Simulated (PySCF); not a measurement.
C2H10Al2S2: core ionisation energies

Species: (H2Al-mu-SMe)2, C₂H₁₀Al₂S₂.
Z-matrix (Å and degrees, PBE0-D3(BJ)/def2-SVP geometry), rows numbered from 1:
```
Al
H   1  1.5890
H   1  1.5893  2  126.63
S   1  2.3662  2  106.32  3   130.11
C   4  1.8283  1  102.43  2    19.44
Al  4  2.3654  1   84.74  2   120.62
H   6  1.5894  4  106.08  1  -121.78
H   6  1.5898  4  108.96  1    99.74
S   6  2.3692  4   94.70  1    -8.77
C   9  1.8268  1  103.36  2   140.42
H   5  1.0974  4  107.62  1  -104.06
H   5  1.0980  4  111.41  1    15.79
H   5  1.0972  4  108.81  1   137.02
H  10  1.0973  9  111.36  1    40.19
H  10  1.0974  9  108.15  1   160.97
H  10  1.0971  9  108.04  1   -80.63
```

Level of theory: PySCF, delta-SCF UKS SCAN, pcX-2 on the ionised atom, pcseg-1 elsewhere, spin-free X2C. Vertical ΔSCF values, vacuum level as zero.

What binding energy does each computed site have?

```csv
atom(s),bonded to,level,binding energy (eV),count
Al1/Al6,2 S and 2 H,Al 1s,1566.40,2
S4/S9,C and 2 Al,S 1s,2477.02,2
C5/C10,S and 3 H,C 1s,291.61,2
```

Which photon energy gives electrons from Al 1s of Al1/Al6 a kinetic energy of 20 eV, and what is their de Broglie wavelength?

hν = 1566.40 + 20 = 1586.40 eV, recoil neglected; λ = 12.264 Å/√(E/eV) = 2.74 Å.

What is the longest wavelength that can ionise Al 1s of Al1/Al6 vertically?

λ = hc/E = 12398.42 eV Å / 1566.40 eV = 7.915 Å.

Topologically equivalent atoms share the value of their first member; where this conformer doesn't relate them by symmetry, their own values could differ. Not every level is listed. Geometry: PBE0-D3(BJ)/def2-SVP, one conformer, isolated molecule.

Time: 64 s of wall time; peak memory 0.75 GiB. Hardware: an Arm Neoverse V1 with one thread (shared host).
